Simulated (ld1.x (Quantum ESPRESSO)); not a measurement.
**Pseudopotential generation for Ar (Z = 18): PAW, PBEsol, non-relativistic.**

The input file (ld1.x (Quantum ESPRESSO) 7.5):

```
&input
   title='Ar', zed=18., rel=0, dft='PBESOL', iswitch=3,
   config='[Ne] 3s2 3p4',
   nld=2, rlderiv=1.40, eminld=-6.0, emaxld=5.0, deld=0.02
 /
 &inputp
   pseudotype=3, lpaw=.true., tm=.true., lloc=-1, rcloc=0.85,
   nlcc=.true., new_core_ps=.true.,
   which_augfun='PSQ', rmatch_augfun=0.90,
   file_pseudopw='Ar.UPF', file_wfcaegen='ae.wfc', file_wfcncgen='nc.wfc', file_beta='beta', file_chi='chi', file_wfcusgen='us.wfc'
 /
4
3S  1  0   2.00   0.00  0.85  0.90  0.0
3S  1  0   0.00  -3.30  0.85  0.90  0.0
3P  2  1   4.00   0.00  1.25  1.30  0.0
3P  2  1   0.00   0.85  1.25  1.30  0.0
 &test
   configts(1)='3s2 3p4'
 /
```

Command:

```bash
ld1.x < Ar.in > Ar.out
```

Resulting log (shortened: banner, matrices, multipoles, cross overlaps and the repeated all-electron block are left out):

```
[... start of the log left out ...]

     s(1S/1S) =  1.000000  <r> =   0.0863  <r2> =    0.0100  r(max) =   0.0563
     s(2S/2S) =  1.000000  <r> =   0.4165  <r2> =    0.2057  r(max) =   0.3403
     s(2P/2P) =  1.000000  <r> =   0.3772  <r2> =    0.1767  r(max) =   0.2821
     s(3S/3S) =  1.000000  <r> =   1.3354  <r2> =    2.0509  r(max) =   1.1585
     s(3P/3P) =  1.000000  <r> =   1.4677  <r2> =    2.5199  r(max) =   1.2332

     ------------------------ End of All-electron run ------------------------

     --------------------- Generating PAW atomic setup --------------------

      Generating local potential from pseudized AE potential:
      Matching radius rcloc =   0.8500

      Local pseudo, rcloc= 0.848 Estimated cut-off energy=    32.35 Ry

      Computing core charge for nlcc:

       r > 0.72 : true rho core
      Core charge pseudized with two Bessel functions
      Integrated core pseudo-charge :   5.44
      Wfc-us  3S rcutus= 0.891  Estimated cut-off energy=   149.10 Ry
      Wfc-us  3S rcutus= 0.891  Estimated cut-off energy=   149.51 Ry
      Wfc-us  3P rcutus= 1.296  Estimated cut-off energy=    44.97 Ry
      Wfc-us  3P rcutus= 1.296  Estimated cut-off energy=    53.63 Ry

     Required augmentation: PSQ   radius:    0.900000
     Message from routine find_qi:
     qmax not found

 %%%%%%%%%%%%%%%%%%%%%%%%%%%%%%%%%%%%%%%%%%%%%%%%%%%%%%%%%%%%%%%%%%%%%%%%%%%%%%
     Error in routine compute_q_3bess (1):
     problem with the q_i coefficients
 %%%%%%%%%%%%%%%%%%%%%%%%%%%%%%%%%%%%%%%%%%%%%%%%%%%%%%%%%%%%%%%%%%%%%%%%%%%%%%

     stopping ...
```

The run stopped because no Bessel wave vectors were found for the pseudised augmentation function at its matching radius.

The run took about 0.66 s on one core of a shared server CPU.
